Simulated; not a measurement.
Question: All-electron atom: the californium ion Cf3+ in [Rn] 5f6 7s1 7p2 (not the ground configuration). Calculated with a radial shooting solver on a logarithmic mesh with Libxc functionals: Dirac Kohn-Sham, LDA (Slater exchange, Perdew-Wang correlation), spin-unpolarised, spherical densities, point nucleus; open shells fill j = l - 1/2 first.

Spin-orbit splittings of the eigenvalues, e(l+1/2) - e(l-1/2), with zeta = 2 splitting/(2l+1) and mean radii in bohr:

| shell | occ. | splitting (eV) | zeta (eV) | <r> j=l-1/2 | <r> j=l+1/2 |
|---|---|---|---|---|---|
| 2p | 6 | 5267 | 3512 | 0.04100 | 0.05210 |
| 3p | 6 | 1234 | 822.5 | 0.1250 | 0.1449 |
| 3d | 10 | ? | ? | 0.1244 | 0.1301 |
| 4p | 6 | 332.2 | 221.5 | 0.2859 | 0.3242 |
| 4d | 10 | 59.54 | 23.82 | 0.3184 | 0.3294 |
| 4f | 14 | 16.33 | 4.666 | 0.3131 | 0.3184 |
| 5p | 6 | 85.55 | 57.03 | 0.6069 | 0.6864 |
| 5d | 10 | 12.89 | 5.157 | 0.7500 | 0.7764 |
| 5f | 6 | 2.042 | 0.5835 | 1.018 | 1.039 |
| 6p | 6 | 16.58 | 11.05 | 1.353 | 1.552 |
| 7p | 2 | 3.245 | 2.164 | 3.052 | 3.413 |

Estimate the 3d splitting.

Answer: 240.4 eV (zeta = 96.18 eV).

Time and hardware: the run behind this took 0.19 s on one thread (processor not recorded).
